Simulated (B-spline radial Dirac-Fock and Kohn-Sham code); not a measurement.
# Core and valence levels of Ds⁹⁵⁺

System: the Ds⁹⁵⁺ ion, [Ne] 3s2 3p3 (predicted ground configuration); nuclear rms radius 6.0522 fm (A = 282).

Input file task.json (cfg lists n, l and occupation; rrms is the nuclear radius in fm):

```json
{"items": [{
  "Z": 110,
  "q": 95,
  "cfg": [[1, 0, 2], [2, 0, 2], [2, 1, 6], [3, 0, 2], [3, 1, 3]],
  "A": 282,
  "rrms": 6.0522,
  "do": ["binding"]
}]}
```

Run with: `python xray_run.py task.json out`

Model: multi-electron Dirac-Fock with separately optimised hole states, Breit and Lamb-shift corrections added in first order. Program: a B-spline atomic structure program. No correlation. Energies are counted from the vacuum level. Subshells whose hole state is unreliable or did not converge are left out.

All terms are in eV, carry their sign (relaxation lowers the binding energy) and add up to the binding energy; ⟨r⟩ is the mean radius of the orbital in the initial state.

| subshell | −ε (Koopmans) | relaxation | Gaunt | retardation | self-energy | vacuum polarisation | binding energy | ⟨r⟩ (bohr) |
| --- | --- | --- | --- | --- | --- | --- | --- | --- |
| 1s | 193558.0 | -46.27 | -991.25 | 90.28 | -749.10 | 252.75 | 192114.4 | 0.010 |
| 2s | 46990.1 | -8.45 | -131.71 | 10.69 | -144.68 | 48.91 | 46764.9 | 0.041 |
| 2p3/2 | 36056.3 | -7.15 | -112.66 | 30.04 | -14.42 | -1.04 | 35951.1 | 0.045 |
| 3s | 18576.9 | -0.90 | -34.79 | 3.89 | -37.70 | 13.22 | 18520.6 | 0.104 |
| 3p | 16413.7 | -0.86 | -37.66 | 7.65 | -6.84 | 1.03 | 16377.0 | 0.115 |

For the deepest level, K (1s), the Breit terms make up -0.469 % of the binding energy, QED -0.258 % and orbital relaxation -0.024 %.

Going to the tabulated ground configuration of the next ion removes an electron from M2,3 (3p), computed at 16377.0 eV. NIST lists 15500 ± 400 eV as the ionisation energy of this species (theoretical), -877.00 eV from the computed value. Where a p, d or f shell is open in either ion the computed value averages over both j values and all terms, while the table refers to the lowest levels; that difference holds spin-orbit splitting (largest in heavy or highly charged ions), term energies where several electrons share open shells, and correlation, and it can reach 10 % or more.
